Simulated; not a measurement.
A set of 12 reactions (group exchange), with CCSD(T)/CBS values in kJ/mol:

| reaction | ΔE |
| --- | --- |
| `[NH2][In]([NH2])[Br]` + `O=CC(O)S` → `[NH2][In]([OH])[Br]` + `NC(S)C=O` | -18.2 |
| `FC1(F)O[CH]1[AlH2]` + `O[Si](F)(F)CCl` → `O[Si](F)([AlH2])CCl` + `FC1OC1(F)F` | 227.8 |
| `CCCCCCC` + `CCCCS` → `CCCCCCCCCCS` + CH₄ | -4.5 |
| `FC[SiH](F)[AlH2]` + CH₃OH → `OC[SiH](F)CF` + `[AlH3]` | -0.1 |
| `BOC[SiH3]` + `[OH][GaH2]` → `[OH][GaH][CH2][SiH3]` + `BO` | -118.2 |
| `C[B]1[O][GeH2]1` + SiH₄ → `[SiH3][B]1[O][GeH2]1` + CH₄ | 11.3 |
| `CC(Cl)CCCl` + `C[SiH3]` → `C[SiH2]CCCl` + `CCCl` | -21.4 |
| `[SiH3][SiH2][SiH2][SiH2][GeH2][SiH3]` + `[SiH3][GeH3]` → `[SiH3][GeH2][SiH2][SiH2][GeH3]` + `[SiH3][SiH2][SiH3]` | 2.6 |
| `[SiH3][O][GeH2][SH]` + SiH₄ → `[SiH3][O][GeH2][SiH3]` + H₂S | 43.5 |
| `C[O][Ga]([OH])[O]C` + `C[SiH3]` → `C[O][Ga]([OH])[CH2][SiH3]` + CH₃OH | 38.1 |
| `OC(F)(F)[SiH2]Cl` + CH₄ → `C[SiH2]C(O)(F)F` + HCl | 91.9 |
| `F[SiH]([SeH])O[SiH3]` + `C1CO1` → `[SeH]C1CO1` + `F[SiH2]O[SiH3]` | 112.2 |

Gas-phase electronic energies from the program, PBE0-D4/def2-TZVP geometries. CCSD(T)/CBS adds triple-zeta CCSD(T) − MP2 to the extrapolated MP2 energy (def2 sets, frozen cores). This one scheme is used for every species. DFT in def2-TZVPP. B3LYP here is the variant with VWN-RPA as its local correlation; programs differ in this. Elements past krypton have def2 core potentials. For Br, Ga, Ge, In, Se outer-core shells are correlated without core-valence functions, which leaves a few kJ/mol of doubt a bond. Scalar relativity is left out up to krypton. Each species was taken in one conformer, which may not be the lowest. Close contacts that the SMILES don't draw, and that count in the energies: Cl···Al 2.57 Å in `O[Si](F)([AlH2])CCl`.

Task: Give the mean, mean absolute and largest difference (level minus CCSD(T)/CBS, kJ/mol) for: PBE-D4, r2SCAN-D4, PBE0-D4, B3LYP-D4, ωB97X-V, r2SCAN, B3LYP, HF/def2-TZVPP, SCS-MP2/def2-TZVPP, MP2/def2-QZVPP, SCS-MP2/def2-QZVPP, HF/CBS(def2), MP2/CBS(def2), CCSD/CBS(def2). (Estimate.)

Result: The calculation gave: 
```json
{"level": "PBE-D4", "mean": "-2.6", "mean absolute": "8.2", "largest": "-43.8"}
{"level": "r2SCAN-D4", "mean": "0.9", "mean absolute": "4.1", "largest": "-14.6"}
{"level": "PBE0-D4", "mean": "-1.3", "mean absolute": "5.7", "largest": "-31.9"}
{"level": "B3LYP-D4", "mean": "1.0", "mean absolute": "4.3", "largest": "16.3"}
{"level": "ωB97X-V", "mean": "0.4", "mean absolute": "4.6", "largest": "-18.3"}
{"level": "r2SCAN", "mean": "1.1", "mean absolute": "4.7", "largest": "-14.2"}
{"level": "B3LYP", "mean": "1.7", "mean absolute": "7.0", "largest": "20.1"}
{"level": "HF/def2-TZVPP", "mean": "6.9", "mean absolute": "10.2", "largest": "21.3"}
{"level": "SCS-MP2/def2-TZVPP", "mean": "1.9", "mean absolute": "5.3", "largest": "11.8"}
{"level": "MP2/def2-QZVPP", "mean": "1.2", "mean absolute": "4.2", "largest": "12.4"}
{"level": "SCS-MP2/def2-QZVPP", "mean": "2.0", "mean absolute": "4.8", "largest": "11.8"}
{"level": "HF/CBS(def2)", "mean": "7.4", "mean absolute": "10.7", "largest": "22.9"}
{"level": "MP2/CBS(def2)", "mean": "1.0", "mean absolute": "4.1", "largest": "13.1"}
{"level": "CCSD/CBS(def2)", "mean": "0.7", "mean absolute": "1.6", "largest": "5.0"}
```

The largest T1 diagnostic in the set is 0.016, for `[SiH3][B]1[O][GeH2]1` (customary mark 0.02).

CCSD(T)/CBS is a level of theory with its own doubt, and the functionals carry their triple-zeta basis error, so these figures describe this set and don't rank the functionals.

Wall-clock times of runs on species here (2 to 33 atoms): PBE-D4/def2-TZVPP single point (43 runs), 0.2 to 7 s each on 2 to 11 threads, plus one NVIDIA H100 GPU for 7 of the runs; r2SCAN-D4/def2-TZVPP single point (43 runs), 0.45 to 8.5 s each on 2 to 11 threads, plus one NVIDIA H100 GPU for 7 of the runs; wB97X-V/def2-TZVPP single point (43 runs), 0.45 to 28 s each on 2 to 11 threads, plus one NVIDIA H100 GPU for 7 of the runs; CCSD(T)/def2-QZVPP single point (8 runs), 0.95 to 87 s each on 2 threads, plus one NVIDIA H100 GPU for one of the runs; PBE0-D4/def2-TZVP relaxation (43 runs), 0.6 s to 2.9 min each on 2 to 11 threads, plus one NVIDIA H100 GPU for 8 of the runs; PBE0-D4/def2-TZVP vibrational analysis (30 runs), 1.5 s to 4.8 min each on 2 to 4 threads, plus one NVIDIA H100 GPU for 3 of the runs. They ran on various AMD EPYC, Arm Neoverse and Intel Xeon processors (where recorded). Some hosts and some GPUs were shared, so the times are rough. The program was a development build.
